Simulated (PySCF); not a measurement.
Intended: H5GaOSi (SMILES [SiH3][O][GaH2]), singlet, at a GFN2-xTB geometry (such geometries of metal compounds can be far from the true shape), PySCF with HF/6-31G, IEF-PCM(water).

Input for PySCF:
```python
from pyscf import gto, scf, solvent

mol = gto.M(
    atom='''
Ga   -0.187646    0.213614    1.189501
H    -1.597964    0.694745    1.605508
H     1.008287   -0.019575    2.142998
O     0.074018   -0.091166   -0.490519
Si    0.330367   -0.373704   -2.086782
H     1.101518    0.765573   -2.589745
H    -0.987342   -0.470237   -2.717900
H     1.075243   -1.631369   -2.176304
''',
    basis='6-31g',
    charge=0,
    spin=0,
    verbose=3,
)

mf = scf.RHF(mol)
mf = mf.PCM()
mf.with_solvent.method = 'IEFPCM-SMD'
mf.with_solvent.eps = 78.3553
mf.kernel()
```

What the program printed (banner, timings and long lists left out):

```
WARN: PCM is an experimental feature. It is still in testing.
Features and APIs may be changed in the future.

Traceback (most recent call last):
  File "input.py", line 24, in <module>
  File "<string>", line 2, in kernel
  File "site-packages/pyscf/scf/hf.py", line 2099, in scf
  File "site-packages/pyscf/scf/hf.py", line 132, in kernel
  File "site-packages/pyscf/solvent/_attach_solvent.py", line 88, in get_veff
  File "site-packages/pyscf/solvent/ddcosmo.py", line 764, in kernel
  File "site-packages/pyscf/solvent/pcm.py", line 470, in _get_vind
  File "site-packages/pyscf/solvent/pcm.py", line 445, in build
RuntimeError: Unknown implicit solvent model: IEFPCM-SMD
```

Task: What went wrong, and how is it mended?

Result: The model's name is misspelt. The run stops with an error: `RuntimeError: Unknown implicit solvent model: IEFPCM-SMD`. Mend: 'IEF-PCM'.
```diff
 mf = mf.PCM()
-mf.with_solvent.method = 'IEFPCM-SMD'
+mf.with_solvent.method = 'IEF-PCM'
 mf.with_solvent.eps = 78.3553
```
The mended run converges to -2289.58141 Eh.
